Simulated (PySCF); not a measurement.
Predicted microwave data (PBE0-D3(BJ)/def2-SVP geometry optimisation, gas phase in PySCF 2.14.0) for one isomer of CH9GeOPSi:

| Quantity | Value |
| --- | --- |
| Rotational constants | A = 3011, B = 1030, C = 903.7 MHz |
| Dipole components | \|μa\| = 0.25 D, \|μb\| = 0.25 D, \|μc\| = 0.94 D |
| Inertial defect | -99.15 u·Å² |
| κ | -0.88 |

Question: Which structure is it? (One computed conformer of each.)
A. `[CH3:1][O:2][GeH2:3][SiH2:4][PH2:5]` with C1–O2–Ge3–Si4 66°, O2–Ge3–Si4–P5 -173°, Ge3–Si4–P5–H -165° and -72°
B. `[CH3:1][SiH2:2][O:3][GeH2:4][PH2:5]` with C1–Si2–O3–Ge4 -58°, Si2–O3–Ge4–P5 -53°, O3–Ge4–P5–H 53° and -41°

Answer: B. It is C[SiH2][O][GeH2][PH2], an asymmetric top, point group C1. The candidates at the same level (rigid rotor, commonest isotopes):

```json
{"SMILES": "C[SiH2][O][GeH2][PH2]", "A (MHz)": "3011", "B (MHz)": "1030", "C (MHz)": "903.7", "μa (D)": "0.25", "μb (D)": "0.25", "μc (D)": "0.94", "Δ (u·Å²)": "-99.15", "point group": "C1", "rotor": "asymmetric top"}
{"SMILES": "C[O][GeH2][SiH2]P", "A (MHz)": "4495", "B (MHz)": "848.6", "C (MHz)": "759.4", "μa (D)": "0.75", "μb (D)": "0.60", "μc (D)": "0.06", "Δ (u·Å²)": "-42.41", "point group": "C1", "rotor": "near-prolate asymmetric top"}
```

`C[O][GeH2][SiH2]P` has A 49 % too high. No structure here is proved a minimum.

Cost: of two timed runs behind this (PBE0-D3(BJ)/def2-SVP geometry optimisation; inputs of 14 atoms), the shorter took 82 s of wall time and the longer 1.9 min, on one thread of Arm Neoverse V1 (where recorded). Some hosts were shared with other jobs, which can slow a run.
